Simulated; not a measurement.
Species: N II. Configuration: [He] 2s2 2p2 (the NIST ground configuration). Calculated with a radial shooting solver on a logarithmic mesh with Libxc functionals: scalar-relativistic Kohn-Sham, LDA (Slater exchange, Perdew-Zunger correlation), spin-unpolarised, spherical densities, point nucleus.

Normalised radial functions P(r) = r R(r), r in bohr:

| r | 1s | 2p | 3s |
|---|---|---|---|
| 0.01939 | 0.5920 | 0.0041 | 0.0480 |
| 0.02824 | 0.8103 | 0.0084 | 0.0656 |
| 0.0408 | 1.0725 | 0.0167 | 0.0864 |
| 0.05942 | 1.3728 | 0.0333 | 0.1094 |
| 0.08585 | 1.6538 | 0.0636 | 0.1286 |
| 0.125 | 1.8452 | 0.1189 | 0.1348 |
| 0.1807 | 1.8366 | 0.2091 | 0.1131 |
| 0.2631 | 1.5549 | 0.3484 | 0.0471 |
| 0.3802 | 1.0565 | 0.5265 | -0.0634 |
| 0.5537 | 0.5158 | 0.7157 | -0.1937 |
| 0.8 | 0.1640 | 0.8353 | -0.2659 |
| 1.165 | 0.0267 | 0.8055 | -0.1911 |
| 1.684 | 0.0018 | 0.6097 | 0.0553 |
| 2.452 | 0.0000 | 0.3302 | 0.3723 |
| 3.543 | 0.0000 | 0.1157 | 0.5317 |
| 5.16 | 0.0000 | 0.0207 | 0.4221 |
| 7.455 | 0.0000 | 0.0016 | 0.1916 |
| 10.86 | 0.0000 | 0.0000 | 0.0419 |
| 15.69 | 0.0000 | 0.0000 | 0.0036 |

1s: eigenvalue -398.47 eV, 0 radial nodes, <r> = 0.231 bohr, 90 % of the charge inside 0.414 bohr. 2p: eigenvalue -20.817 eV, 0 radial nodes, <r> = 1.27 bohr, 90 % of the charge inside 2.15 bohr. 3s (empty): eigenvalue -5.445 eV, 2 radial nodes at r = 0.313, 1.57 bohr, <r> = 4.27 bohr, 90 % of the charge inside 6.43 bohr.

Timing: the run behind this took 0.04 s on one thread (processor not recorded).
